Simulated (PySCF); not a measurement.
C3H3F2O3S (charge -1).
Numbering: `[O:1]=[S:2](=[O:3])([O-:4])[C@@:5]1([F:6])[CH2:7][C@@H:8]1[F:9]`

Geometry (GFN2-xTB, Å), atoms numbered from 1 in this order:
```xyz
12
C3H3F2O3S angstrom
O      1.6872   -1.0644   -0.3306
S      1.4994   -0.0396    0.6911
O      2.2862    1.1621    0.4839
O      1.4906   -0.5464    2.0501
C     -0.2402    0.4644    0.3534
F     -0.7751    1.4357    1.1438
C     -0.6234    0.3978   -1.0868
C     -1.0712   -0.6649   -0.1276
F     -2.4151   -0.7336    0.1524
H     -1.3842    1.0781   -1.4442
H      0.1711    0.1585   -1.7749
H     -0.6241   -1.6485   -0.1367
```

NICS is the negative of the GIAO shielding at a point without a nucleus: at the ring centre (0) and 1 Å above and below it (1); zz is the component along the ring normal. Level: GIAO PBE0/pcSseg-1 (PySCF, non-relativistic, gas phase) on the GFN2-xTB geometry, one conformer.

Ring bond lengths (Å), with Mayer bond orders in brackets: C5–C7 1.492 (0.90), C7–C8 1.500 (0.94), C8–C5 1.482 (0.88).

What do the NICS probes read (ppm)?

```csv
ring,type,NICS(0),"NICS(1), two faces","NICS(1)zz, two faces",rms pucker (Å),"centre to ring atoms, mean (Å)"
C5–C7–C8,3-membered carbocycle; formal bonds all single,-32.3,-10.2 / -4.6,-28.0 / -9.6,0.00,0.86
```

What do they say, and how far can they be read as aromaticity?

- C5–C7–C8: mean NICS(1)zz -18.8 ppm, shielded. C5, C7, C8 have four or more neighbours, so the value isn't read as a sign of a π ring current. The two faces differ by 18.4 ppm, so no symmetry operation interchanges them. NICS(0) lies 25 ppm below the mean NICS(1).

List the ring angles and the Hirshfeld charges of the ring atoms.

- C5–C7–C8: C5 60.6° (+0.034 e), C7 59.4° (-0.131 e), C8 60.0° (+0.018 e); sum 180.0° against 180° for a flat convex ring.

How shielded are the nuclei of the rings and their hydrogens (means over atoms taken as equivalent)?

```tsv
atoms	environment	σ isotropic (ppm)	principal values of the symmetric part, first atom (ppm)
C5	sp3 C–F carbon	94.3	51.0, 79.9, 151.9
C7	three-membered-ring carbon	169.1	149.5, 154.6, 203.3
C8	sp3 C–F carbon	107.9	52.9, 82.8, 187.9
H10	methylene hydrogen	31.05	26.4, 28.6, 38.1
H11	methylene hydrogen	30.14	23.7, 29.4, 37.3
H12	methine hydrogen	26.71	20.5, 27.1, 32.4
```

The run took 50 s of wall time (with the writing of density and orbital grids) on an Arm Neoverse N1 with one thread (shared host), and the process peaked at 0.79 GiB of memory. This is the whole shielding run at PBE0/pcSseg-1, SCF included.
